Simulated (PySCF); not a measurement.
Two species compared at the same levels of theory.

First species: C4H12OSi.
Numbering: `[CH3:1][CH2:2][CH2:3][CH2:4][SiH2:5][OH:6]` (hydrogens: H7, H8, H9 on C1; H10, H11 on C2; H12, H13 on C3; H14, H15 on C4; H16, H17 on Si5; H18 on O6)

Second species: C4H8F2OSi.
Z-matrix (Å and degrees, GFN2-xTB geometry), rows numbered from 1:
```
C 
C   1  1.5219
F   2  1.3954  1  108.94
Si  2  1.9314  1  114.71  3   119.59
C   4  1.9266  2  107.08  1   -60.96
O   5  1.2048  4  123.12  2   113.28
C   4  1.9166  2  109.44  1    54.12
F   7  1.3823  4  110.49  2    50.83
H   1  1.0881  2  110.91  3   -65.06
H   1  1.0862  2  109.35  3   174.46
H   1  1.0883  2  110.03  3    54.96
H   2  1.0964  1  109.73  3  -114.18
H   4  1.4642  2  109.73  1   179.46
H   5  1.1084  4  117.37  2   -65.49
H   7  1.0922  4  112.39  2   169.50
H   7  1.0939  4  112.65  2   -68.04
```

Levels: CAM-B3LYP/def2-SVPD for dipole moment, HOMO energy, LUMO energy, HOMO–LUMO gap, static isotropic polarisability and electronic spatial extent ⟨r²⟩ about the centre of nuclear charge; TDDFT CAM-B3LYP/def2-SVPD for lowest singlet excitation; TDA CAM-B3LYP/def2-SVPD for lowest triplet excitation (Tamm–Dancoff); GFN2-xTB for rotational constant A and rotational constant C. Geometries: GFN2-xTB. All species are isolated and taken at one optimised geometry, non-relativistic unless stated. Electronic properties by PySCF.

Dipoles, sizes and rotational constants follow the conformer. The torsions of the flexible species, by atom-mapped SMILES:
- `[CH3:1][CH2:2][CH2:3][CH2:4][SiH2:5][OH:6]`: C1–C2–C3–C4 180°, C2–C3–C4–Si5 178°, C3–C4–Si5–O6 61°, H–O6–Si5–C4 -52°
- `[CH3:1][C@@H:2]([F:3])[Si@@H:4]([CH:5]=[O:6])[CH2:7][F:8]`: C1–C2–Si4–C5 -61°, C2–Si4–C5–O6 113°, C2–Si4–C7–F8 51°

```tsv
property	column X	column Y
dipole moment	0.70 D	1.84 D
HOMO energy	-8.72 eV	-9.37 eV
LUMO energy	-0.73 eV	0.91 eV
HOMO–LUMO gap	7.99 eV	10.28 eV
lowest singlet excitation	3.19 eV	7.10 eV
lowest triplet excitation (Tamm–Dancoff)	2.50 eV	6.84 eV
static isotropic polarisability	78.1 au	79.4 au
electronic spatial extent ⟨r²⟩ about the centre of nuclear charge	1303 bohr²	1259 bohr²
rotational constant A	1.576 GHz	7.222 GHz
rotational constant C	0.924 GHz	0.952 GHz
```

Question: Which column belongs to which species?

Answer: Column X is the second species and column Y the first. The first has 18 atoms and 58 electrons, the second 16 and 72.

Question: How does each property change from the first species to the second?

Answer: dipole moment -1.14 D; HOMO energy +0.65 eV; LUMO energy -1.64 eV; HOMO–LUMO gap -2.29 eV; lowest singlet excitation -3.91 eV; lowest triplet excitation (Tamm–Dancoff) -4.34 eV; static isotropic polarisability -1.3 au; electronic spatial extent ⟨r²⟩ about the centre of nuclear charge +44 bohr²; rotational constant A -5.646 GHz; rotational constant C -0.028 GHz.

On the first: The vertical singlet–triplet gap S1 − T1 is 0.26 eV (TDDFT singlet less Tamm–Dancoff triplet; S1: HOMO→LUMO, weight 0.80; T1: HOMO→LUMO, weight 0.71). S1 lies 3.18 eV below the HOMO–LUMO gap; its leading configuration is HOMO→LUMO, weight 0.80.

On the second: S1 lies 4.80 eV below the HOMO–LUMO gap; its leading configuration is HOMO→LUMO, weight 0.95. A dipole of 0.70 D is allowed in C1, and pure rotational transitions are dipole-allowed.

Time and hardware: of two timed runs behind this (TDDFT CAM-B3LYP/def2-SVPD; inputs of 16 to 18 atoms), the shorter needed 93 s of wall time and the longer 1.9 min, on one thread of Arm Neoverse N1. The hosts were shared with other jobs.
